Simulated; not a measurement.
Reaction (ligand exchange at the Si–C bond): `C[SiH2]C[S][AlH2]` + `OB[SiH3]` → `C[SiH2]OB[SiH3]` + `C[S][AlH2]`

Program: an electronic-structure code. Geometries: PBE0-D4/def2-TZVP. ΔE: electronic, gas phase. CCSD(T)/CBS is the MP2 limit (def2-TZVPP, def2-QZVPP) plus CCSD(T) − MP2 in def2-TZVPP, frozen cores. DFT in def2-TZVPP. B3LYP here is the variant with VWN-RPA as its local correlation; programs differ in this. Each species was taken in one conformer, which may not be the lowest.

| level | ΔE (kcal/mol) |
| --- | --- |
| r2SCAN-D4 | -28.5 |
| B3LYP-D4 | -30.4 |
| B2PLYP | -30.9 |
| SCS-MP2/def2-TZVPP | -29.7 |

(1) What does CCSD(T)/CBS give? (An estimate is asked.)

Largest T1 diagnostic among the species: 0.014.

## Answers

(1) The program gave: -28.6 kcal/mol. The listed levels differ from it by 0.1, -1.8, -2.3, -1.1 kcal/mol.

The D4 term adds +1.7 kcal/mol with B3LYP and +0.9 kcal/mol with PBE0; it sums over pairs of atoms, weighted by their polarisabilities, and B3LYP, whose exchange is more repulsive, gets the larger term. In def2-TZVPP, CCSD(T) changes the Hartree–Fock value by +8.6 kcal/mol (the triples alone add +1.2 kcal/mol) and MP2 changes it by +9.5 kcal/mol. From PBE to PBE0 (25 % exact exchange), in def2-TZVPP and without D4, ΔE moves by −0.9 kcal/mol.

CCSD(T)/CBS has its own doubt, a few kJ/mol and more with outer-core shells, so smaller differences from it don't rank the levels.

Wall times of runs on species here (8 to 14 atoms): PBE0-D4/def2-TZVPP single point (4 runs), 1.8 to 6 s each on 2 to 4 threads; CCSD(T)/def2-TZVPP single point (4 runs), 3.2 s to 18 min each on 2 to 4 threads, plus one NVIDIA H100 GPU for one of the runs. They ran on various AMD EPYC and Arm Neoverse processors. The hosts and some GPUs were shared, so the times are rough. The program was a development build.
